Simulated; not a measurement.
The structure below was handed to an optimiser as a first guess. [AlH4]− (intended: SMILES [AlH4-]), bond Al1-H2 stretched by 0.9 A.

```xyz
5

Al    -0.1266     0.0239    -0.1253
H      1.6905    -0.3155     1.5981
H     -1.3056     0.9458     0.5148
H     -0.7487    -1.4189    -0.5502
H      0.4903     0.7648    -1.4372
```
Charge -1, spin multiplicity 1.

Method: r2SCAN/def2-TZVPD, restricted.

After 6 energy evaluations the energy has fallen by 1.37 eV and the intended bonds are there. Against the start: Newly counted as bonds: Al1–H2 (2.53 → 1.64 Å). The end point (Td): minimum.

Final geometry:
Distances (Å): Al1–H2 1.645, Al1–H3 1.645, Al1–H4 1.645, Al1–H5 1.645; angles (°): H2–Al1–H3 109.5, H2–Al1–H4 109.5, H2–Al1–H5 109.5, H3–Al1–H4 109.5, H3–Al1–H5 109.5, H4–Al1–H5 109.5.

Bonds are judged by distance (1.2 times the sum of covalent radii, 1.32 for bridging hydrogen, 1.5 where pieces are held stiffly; atoms across a flat four-ring of two O, N, S or halogen bridges, and doubly bridged s-block atoms, are not joined).
